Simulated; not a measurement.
A set of 12 reactions (isomerisation), with CCSD(T)/CBS values in kJ/mol:

```
                                     reaction      ΔE
                    `COC(C)(C)OC` → `CCOCOCC`    15.4
                `N[SiH2]C(F)F` → `FCN[SiH2]F`  -197.6
                      `CCCC(O)CO` → `OCCCCCO`    22.5
                  `CCCC(=O)CC` → `CCCCC(C)=O`    -4.5
                  `CCCC(O)CO` → `COC(C)(C)OC`    43.9
                   `CCCC(=O)CC` → `OC1CCCCC1`   -25.5
              `N[SiH2]C(F)F` → `FC(F)N[SiH3]`    -4.1
                `CCC(=O)C(C)C` → `CCCCC(C)=O`     1.8
                `CCCC(=O)CC` → `CCC(=O)C(C)C`    -6.3
`C[N]([GeH3])C(C)(C)C` → `CC[N]([GeH3])C(C)C`     4.7
                      `CCCC(O)CO` → `CCOCOCC`    59.3
                   `CCCCC(C)=O` → `OC1CCCCC1`   -21.0
```

Isolated molecules relaxed with PBE0-D4/def2-TZVP; ΔE leaves out vibrations. CCSD(T)/CBS is the MP2 limit (def2-TZVPP, def2-QZVPP) plus CCSD(T) − MP2 in def2-TZVPP, frozen cores. Functionals use def2-TZVPP. B3LYP here is the variant with VWN-RPA as its local correlation; programs differ in this. For Ge outer-core shells are correlated without core-valence functions, which leaves a few kJ/mol of doubt a bond. Scalar relativity is left out up to krypton. One conformer a species, not always the lowest.

(1) Give the mean, mean absolute and largest difference (level minus CCSD(T)/CBS, kJ/mol) for: PBE-D4, PBE0-D4, B3LYP-D4, ωB97X-V, ωB97M-V, B2PLYP, PBE0, B3LYP, MP2/def2-TZVPP, SCS-MP2/def2-TZVPP, HF/def2-QZVPP, SCS-MP2/def2-QZVPP, HF/CBS(def2), MP2/CBS(def2). (An estimate is asked.)

The largest T1 diagnostic in the set is 0.012, for `CCC(=O)C(C)C` (customary mark 0.02).

CCSD(T)/CBS is a level of theory with its own doubt, and the functionals carry their triple-zeta basis error, so these figures describe this set and don't rank the functionals.

## Answers

(1) Computed: 
```csv
level,mean,mean absolute,largest
PBE-D4,1.2,6.0,17.9
PBE0-D4,-1.2,3.4,11.1
B3LYP-D4,0.6,7.6,20.2
ωB97X-V,-1.5,3.8,-11.6
ωB97M-V,0.1,2.9,7.9
B2PLYP,0.2,6.3,18.9
PBE0,-1.1,4.4,11.1
B3LYP,0.8,10.5,29.4
MP2/def2-TZVPP,-1.0,3.1,-8.3
SCS-MP2/def2-TZVPP,-0.9,2.6,-6.0
HF/def2-QZVPP,-2.4,12.6,29.3
SCS-MP2/def2-QZVPP,-0.6,1.7,-6.9
HF/CBS(def2),-2.5,12.6,29.3
MP2/CBS(def2),-0.4,3.8,-8.9
```

Wall-clock times of runs on species here (10 to 22 atoms): PBE-D4/def2-TZVPP single point (13 runs), 1.8 to 17 s each on 2 to 5 threads, plus one NVIDIA H100 GPU for 10 of the runs; B97M-V/def2-TZVPP single point (9 runs), 2.4 to 30 s each on 2 to 5 threads, plus one NVIDIA H100 GPU for 8 of the runs; wB97M-V/def2-TZVPP single point (13 runs), 3.5 to 44 s each on 2 to 5 threads, plus one NVIDIA H100 GPU for 10 of the runs; PBE0-D4/def2-TZVP vibrational analysis, 98 s on 4 threads. They ran on various AMD EPYC and Arm Neoverse processors. The hosts and some GPUs were shared, and the program was a development build.
